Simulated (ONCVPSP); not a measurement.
**Configuration tests for polonium (ONCV)**

polonium (Po), optimised norm-conserving Vanderbilt (ONCV), made with ONCVPSP 4.0.1 (PBE, non-relativistic). Core [Xe], reference 4f14 5d10 6s2 6p2 (charge +2). Waves: 6s: rc 2.05 bohr, ncon 4, nbas 7, qcut 2.6 1/bohr, 2 projectors, debl 1.8 Ha; 6p: rc 2.25 bohr, ncon 5, nbas 8, qcut 4.2 1/bohr, 2 projectors, debl 1.5 Ha; 5d: rc 1.15 bohr, ncon 5, nbas 9, qcut 9.2 1/bohr, 1 projector; 4f: rc 0.55 bohr, ncon 4, nbas 8, qcut 27.2 1/bohr, 3 projectors, debl 3.1 Ha. Local part: polynomial inside 0.45 bohr (lpopt 3, dvloc0 4 Ha). Core correction: none.

In the f channel the program set the typed energies aside and used -7.857, 0.250, 3.350 Ha.

Energies are relative to the spin-unpolarised reference configuration 4f14 5d10 6s2 6p2; without spin polarisation the order of configurations can differ from experiment.

```json
{"valence configuration": "4f14 5d10 6s2 6p4", "charge": "0", "ΔE all-electron (eV)": "-26.215", "error AE − PS (meV)": "+2.0"}
{"valence configuration": "4f14 5d10 6s2 6p3", "charge": "+1", "ΔE all-electron (eV)": "-16.914", "error AE − PS (meV)": "+1.1"}
{"valence configuration": "4f14 5d10 6s2 6p1", "charge": "+3", "ΔE all-electron (eV)": "25.193", "error AE − PS (meV)": "+4.3"}
{"valence configuration": "4f14 5d9 6s2 6p5", "charge": "0", "ΔE all-electron (eV)": "7.616", "error AE − PS (meV)": "-370"}
```

Note: ghosts flagged at negative energy: s at -1474.2 eV, s at -410.9 eV, p at -959.9 eV, p at -87.1 eV, d at -131.3 eV; GHOST(+) flagged for s at 79.3 eV. A true bound ghost makes a file unfit for plane-wave use.

Run time: the ONCVPSP run behind this took 13 s (wall time) on one thread (processor not recorded).
